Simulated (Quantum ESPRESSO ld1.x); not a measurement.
The numbers below are computed, except where a source is named.
One sound ld1.x (Quantum ESPRESSO 7.5) input for the plutonium ion Pu+ gives E = -29556.387 hartree in 41 iterations:

```
 &input
    zed=94.0,
    iswitch=1,
    rel=1,
    lsd=1,
    dft='PZ',
    config='[Rn] 5f6 7s1',
    prefix='ld1',
    max_out_wfc=37,
    file_charge='ld1.rho',
 /
```

Changed or added lines, one case at a time, and what came of them:

- noscf=.true.: refused. The program stops in ld1_readin with "hydrogenic levels available only with lsd=0": noscf gives hydrogenic levels and needs lsd = 0.
- isic=1 latt=1: refused. The program stops in ld1_readin with "isic and latter correction not allowed": the two corrections exclude each other.
- config='[Rn] 5f6 7s1 1s1': refused. The program stops in occ_spin with "wrong occupations": the bracketed core already holds 1s.
- config='[Rn] 5f6 7s1 7d-1': harmless. A negative occupation marks a state as unused; the result equals that of the sound run.
- beta=1.5: harmless. The Broyden-type mixing copes: 29 iterations against 41, same energy.
- lsd=2: refused. The program stops in ld1_readin with "lsd not correct": lsd takes 0 or 1.
- dft='PBE': silently wrong. The run ends normally, but in this build (ld1.x 7.5) Etot and Exc of a spin-polarised run lack the gradient corrections of exchange and correlation and come out near their LSDA values (nitrogen, PBE: -54.132 hartree against -54.536 from two other codes). The eigenvalues and orbitals are those of the GGA; the energies must not be used.
